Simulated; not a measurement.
Program: an electronic-structure code. Geometries: PBE0-D4/def2-TZVP. ΔE: electronic, gas phase. CCSD(T)/CBS is the MP2 limit (def2-TZVPP, def2-QZVPP) plus CCSD(T) − MP2 in def2-TZVPP, frozen cores. This one scheme is used for every species. Functionals use def2-TZVPP. For Ge outer-core shells are correlated without core-valence functions, which leaves a few kJ/mol of doubt a bond. Scalar relativity is left out up to krypton. Each species was taken in one conformer, which may not be the lowest.

`B[SiH](O)C=O` + `FB[CH2][GeH3]` → `B[SiH]([GeH3])C=O` + `OCBF`  (redistribution)

Is it downhill or uphill in electronic energy at CCSD(T)/CBS, and by how much? (Best estimate.)

The calculation gave: Uphill: ΔE = +1.77 eV.

What do these levels give: r2SCAN-D4, PBE0-D4, ωB97M-V, B2PLYP, PBE, r2SCAN, PBE0, MP2/def2-TZVPP, CCSD/def2-TZVPP, HF/CBS(def2), MP2/CBS(def2), CCSD/CBS(def2)? (Estimate.)

Computed: r2SCAN-D4 1.65, PBE0-D4 1.55, ωB97M-V 1.74, B2PLYP 1.75, PBE 1.46, r2SCAN 1.65, PBE0 1.56, MP2/def2-TZVPP 1.88, CCSD/def2-TZVPP 1.80, HF/CBS(def2) 1.92, MP2/CBS(def2) 1.89, CCSD/CBS(def2) 1.80 eV.

Largest T1 diagnostic among the species: 0.016.

From PBE to PBE0 (25 % exact exchange), in def2-TZVPP and without D4, ΔE moves by +0.10 eV.

Wall times of runs on species here (8 to 12 atoms): PBE0-D4/def2-TZVPP single point (4 runs), 1.5 to 4.1 s each on 2 to 4 threads; PBE0-D4/def2-TZVP vibrational analysis, 2.4 min on 4 threads. They ran on various AMD EPYC and Intel Xeon processors. The hosts were shared, so the times are rough. The program was a development build.
